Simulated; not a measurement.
Reactions of C4H7N (`CC=C=CN`).

Program: an electronic-structure code. Geometries: PBE0-D4/def2-TZVP. ΔE: electronic, gas phase. CBS: MP2 limit from def2 TZ/QZ plus the TZ coupled-cluster correction, frozen cores. This one scheme is used for every species, atoms too. Functionals use def2-TZVPP. B3LYP here is the variant with VWN-RPA as its local correlation; programs differ in this. No spin–orbit coupling; open shells (•) take unrestricted orbitals. Spin–orbit coupling would lower the free atoms: a little for C. Each species was taken in one conformer, which may not be the lowest.

```
                                           reaction  B3LYP-D4 (kJ/mol)  ωB97X-V (kJ/mol)
                       `CC=C=CN` → 4 C• + 7 H• + N•               4921              4894
                           `CC=C=CN` → `CC1(C)C=N1`                 42                10
`CC=C=CN` + `N[SiH](F)S` → `CS[SiH](N)F` + `C=C=CN`                 20                22
                             `CC=C=CN` → `CC(C)C#N`               -133              -154
                  `CC=C=CN` + CH₄ → `CC=C=CC` + NH₃                -14               -17
                            `CC=C=CN` → `C=NC(=C)C`                -41               -47
```

Task: Give the CCSD(T)/CBS values in the same order. (Best estimate.)

Result: the program gave: 4880, 20, 22, -155, -23, -47 kJ/mol.

Largest T1 diagnostic: 0.012, for `C=C=CN`.

Wall-clock times of runs on species here (4 to 13 atoms): PBE0-D4/def2-TZVPP single point (10 runs), 0.25 to 3.6 s each; PBE0-D4/def2-TZVP vibrational analysis (7 runs), 1.7 s to 2.8 min each. They ran on 2 to 4 threads of various AMD EPYC, Arm Neoverse and Intel Xeon processors (where recorded). Some hosts were shared with other jobs. The program was a development build.
